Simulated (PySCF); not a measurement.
Ga(H)2(NHtBu), SMILES CC(C)(C)[NH][GaH2] (C₄H₁₂GaN) (GFN2-xTB optimised geometry):

```
18

Ga     0.426    -1.635     0.000
H      1.975    -1.635     0.000
H     -0.352    -2.979     0.000
N     -0.625    -0.164     0.000
C     -0.308     1.260     0.000
C     -0.883     1.927     1.255
C      1.213     1.386    -0.004
C     -0.889     1.928    -1.253
H     -1.633    -0.304     0.001
H     -0.496     1.430     2.143
H     -0.610     2.979     1.291
H     -1.969     1.850     1.262
H      1.522     2.429    -0.004
H      1.613     0.889    -0.891
H      1.617     0.889     0.882
H     -0.616     2.979    -1.290
H     -0.506     1.432    -2.143
H     -1.975     1.850    -1.256
```

Computed with PBE0/def2-SVP (PySCF).

What are the frontier orbital energies and the dipole moment?

HOMO-2 -8.86 eV, HOMO-1 -8.10 eV, HOMO -6.75 eV, LUMO -0.59 eV, LUMO+1 1.09 eV; dipole moment 1.50 D.

On the same geometry PBE/def2-SVP run with PySCF gives HOMO-2 -7.52 eV, HOMO-1 -6.80 eV, HOMO -5.52 eV, LUMO -1.35 eV, LUMO+1 0.22 eV; dipole moment 1.73 D.

Meta-Löwdin charges at PBE0/def2-SVP: Ga1 0.27, H2 -0.08, H3 -0.08, N4 -0.46, C5 0.17, C6 -0.30, C7 -0.30, C8 -0.30, H9 0.20, H10 0.10, H11 0.10, H12 0.09, H13 0.10, H14 0.10, H15 0.10, H16 0.10, H17 0.10, H18 0.09.
